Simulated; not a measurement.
Reaction (redistribution): `FB1CO1` + `C[BH][InH2]` → `[InH2][B]1CO1` + `CBF`

Isolated molecules relaxed with PBE0-D4/def2-TZVP; ΔE leaves out vibrations. CBS: MP2 limit from def2 TZ/QZ plus the TZ coupled-cluster correction, frozen cores. This one scheme is used for every species. DFT in def2-TZVPP. HSE06 is defined as in plane-wave codes. Elements past krypton have def2 core potentials. For In outer-core shells are correlated without core-valence functions, which leaves a few kJ/mol of doubt a bond.

```json
{"level": "BLYP-D4", "ΔE (kJ/mol)": "-51.8", "difference from CCSD(T)/CBS": "4.3"}
{"level": "r2SCAN0-D4", "ΔE (kJ/mol)": "-53.6", "difference from CCSD(T)/CBS": "2.5"}
{"level": "HSE06-D4", "ΔE (kJ/mol)": "-53.6", "difference from CCSD(T)/CBS": "2.5"}
{"level": "HSE06", "ΔE (kJ/mol)": "-54.1", "difference from CCSD(T)/CBS": "2.0"}
{"level": "HF/def2-SVP", "ΔE (kJ/mol)": "-54.3", "difference from CCSD(T)/CBS": "1.8"}
{"level": "CCSD/def2-SVP", "ΔE (kJ/mol)": "-58.2", "difference from CCSD(T)/CBS": "-2.1"}
{"level": "HF/def2-TZVPP", "ΔE (kJ/mol)": "-55.2", "difference from CCSD(T)/CBS": "0.9"}
{"level": "CCSD/def2-TZVPP", "ΔE (kJ/mol)": "-56.5", "difference from CCSD(T)/CBS": "-0.4"}
{"level": "SCS-MP2/def2-QZVPP", "ΔE (kJ/mol)": "-57.1", "difference from CCSD(T)/CBS": "-1.0"}
{"level": "HF/CBS(def2)", "ΔE (kJ/mol)": "-54.8", "difference from CCSD(T)/CBS": "1.3"}
{"level": "CCSD(T)/CBS", "ΔE (kJ/mol)": "-56.1", "difference from CCSD(T)/CBS": "0"}
```

Largest T1 diagnostic among the species: 0.016.

Leaving LDA and LC-ωPBE aside and taking each functional with its dispersion term where it has one, the values, not all of them listed here, spread over 7.5 kJ/mol, from ωB97X-V to B97M-V.

CCSD(T)/CBS has its own doubt, a few kJ/mol and more with outer-core shells, so smaller differences from it don't rank the levels.

Wall times of runs on species here (6 to 9 atoms): BLYP-D4/def2-TZVPP single point (4 runs), 1 to 2.9 s each on 2 threads; r2SCAN0-D4/def2-TZVPP single point (4 runs), 1.8 to 5.5 s each on 2 threads; CCSD(T)/def2-QZVPP single point, 14 s on one NVIDIA H100 GPU, with 2 threads; PBE0-D4/def2-TZVP vibrational analysis (4 runs), 24 s to 2.4 min each on 2 threads. They ran on various AMD EPYC, Arm Neoverse and Intel Xeon processors. The hosts and some GPUs were shared with other jobs. The program was a development build.
